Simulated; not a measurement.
Reactions of `CBC`.

Program: an electronic-structure code. Geometries: PBE0-D4/def2-TZVP. ΔE: electronic, gas phase. CCSD(T)/CBS is the MP2 limit (def2-TZVPP, def2-QZVPP) plus CCSD(T) − MP2 in def2-TZVPP, frozen cores. This one scheme is used for every species, atoms too. Double bonds are as drawn, so ΔE can hold a change between cis and trans. Functionals use def2-TZVPP. Open shells (•) are unrestricted, without spin–orbit coupling. Spin–orbit coupling would lower the free atoms: a little for Cl. def2 core potentials past Kr. Bonds to In are less sure, by a few kJ/mol each and by 10 to 20 or more in all where they break to atoms, as the def2 sets lack core-valence functions. Each species was taken in one conformer, which may not be the lowest.

| reaction | ωB97X-V (kJ/mol) | PBE0-D4 (kJ/mol) |
| --- | --- | --- |
| `CBC` + H₂O → `CBO` + CH₄ | -147 | -144 |
| `CBC` + `F[CH]1[NH][AlH]1` → `CBF` + `C[CH]1[NH][AlH]1` | -149 | -149 |
| `CBC` + `N#[C][InH2]` → `C[BH][InH2]` + acetonitrile | 79 | 67 |
| `CBC` → `[CH2]BC`• + H• | 424 | 413 |
| `CBC` + `CSC` → `CBCSC` + CH₄ | -8 | -9 |
| `CBC` + `CC(C)[O][AlH][F]` → `C[BH][AlH][F]` + `COC(C)C` | 262 | 259 |
| `CBC` + `O[SiH](O)N[Si](F)(F)F` → `CB[Si](F)(F)F` + `CN[SiH](O)O` | 188 | 188 |
| `CBC` + Cl• → `[CH2]BC`• + HCl | -19 | -26 |
| `CBC` + ethanol → `CBOCC` + CH₄ | -152 | -150 |
| `CBC` + `O[SiH](O)/C=C\[SiH2]F` → `CB(C)F` + `O[SiH](O)/C=C/[SiH3]` | -18 | -22 |

Problem. Give the CCSD(T)/CBS values in the same order. (Best estimate.)

Solution. The calculation gave: -143, -159, 79, 428, -9, 269, 196, -23, -154, -15 kJ/mol.

Largest T1 diagnostic: 0.015, for `F[CH]1[NH][AlH]1`.

Wall times of runs on species here (2 to 15 atoms): PBE0-D4/def2-TZVPP single point (25 runs), 0.2 to 29 s each on 2 to 4 threads, plus one NVIDIA H100 GPU for 4 of the runs; PBE0-D4/def2-TZVP vibrational analysis (22 runs), 0.8 s to 5 min each on 2 to 4 threads, plus one NVIDIA H100 GPU for 2 of the runs. They ran on various AMD EPYC, Arm Neoverse and Intel Xeon processors (where recorded). Some hosts and some GPUs were shared, so the times are rough. The program was a development build.
